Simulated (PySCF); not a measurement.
Si(F)(vinyl)(OH)2 (C₂H₅FO₂Si), SMILES C=C[Si](O)(O)F. Heavy atoms are numbered as in [CH2:1]=[CH:2][Si:3]([OH:4])([OH:5])[F:6]. Hydrogens are named by the atom that carries them.

Geometry: B3LYP-D3(BJ)/def2-SVP. Other conformers were not sampled.

Computed with CAM-B3LYP/def2-TZVP (PySCF).

ESP charges are fitted to the potential on shells at 1.4 to 2.0 van der Waals radii. Atomic charges (e), one atom of each kind:

| atom | Mulliken | Löwdin | IAO | meta-Löwdin | ESP fit |
|---|---|---|---|---|---|
| C1 (CH2) | -0.24 | -0.19 | -0.25 | -0.19 | -0.35 |
| C2 (CH) | -0.26 | -0.27 | -0.49 | -0.40 | -0.28 |
| Si3 | 0.84 | -0.10 | 1.68 | ___ | 1.03 |
| O4 (OH) | -0.53 | -0.10 | -0.81 | -0.76 | -0.71 |
| F6 | -0.33 | -0.01 | -0.55 | ___ | -0.38 |
| H on C1 | 0.14 | 0.13 | 0.15 | ___ | 0.17 |
| H on C2 | 0.13 | 0.15 | 0.16 | 0.13 | 0.17 |
| H on O4 | 0.33 | 0.19 | 0.38 | ___ | 0.43 |

Question: What belongs in the gaps? (The exact figures need the calculation; the answer reports its results.)

Answer: 
- Si3, meta-Löwdin: 1.53
- F6, meta-Löwdin: -0.52
- H on C1, meta-Löwdin: 0.12
- H on O4, meta-Löwdin: 0.36

Computed Mayer and Wiberg (Löwdin basis) orders of the bonds:
```tsv
bond	Mayer	Wiberg
C1–C2	1.87	2.21
C2–Si3	0.98	1.06
Si3–O4	1.19	1.63
Si3–O5	1.24	1.68
Si3–F6	1.08	1.64
```
